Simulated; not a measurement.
Species: the iodine ion I2+. Configuration: [Kr] 4d10 5s2 5p3 (the NIST ground configuration). Calculated with a radial shooting solver on a logarithmic mesh with Libxc functionals: scalar-relativistic Kohn-Sham, BLYP, spin-polarised, spherical densities, point nucleus; open shells are filled with parallel spins first (spin-orbit coupling, left out, can overturn this in heavy ions).

Normalised radial functions P(r) = r R(r), r in bohr:

```
   r/bohr * 4p up (the largest magnitude, 1.29, reaches the edge; | marks zero)
 0.001937                             *
 0.002563                             *
 0.003418                             *
 0.004522                             *
 0.005984                             |*
 0.007981                             |*
  0.01056                             | *
  0.01408                             | *
  0.01863                             |   *
  0.02485                             |    *
  0.03289                             |      *
  0.04386                             |        *
  0.05803                             |         *
   0.0774                             |        *
   0.1024                             |   *
   0.1366                         *   |
   0.1807                 *           |
   0.2391              *              |
   0.3189                     *       |
    0.422                             |      *
   0.5629                             |                     *
   0.7447                             |                          *
   0.9933                             |                   *
    1.314                             |         *
    1.753                             |  *
    2.319                             |*
    3.093                             *
    4.093                             *
    5.459                             *
    7.223                             *
```

4p up: eigenvalue -147.57 eV, 2 radial nodes at r = 0.120, 0.374 bohr, <r> = 0.792 bohr, 90 % of the charge inside 1.16 bohr.

Run time: the run behind this needed 0.31 s of wall time on one thread (processor not recorded).
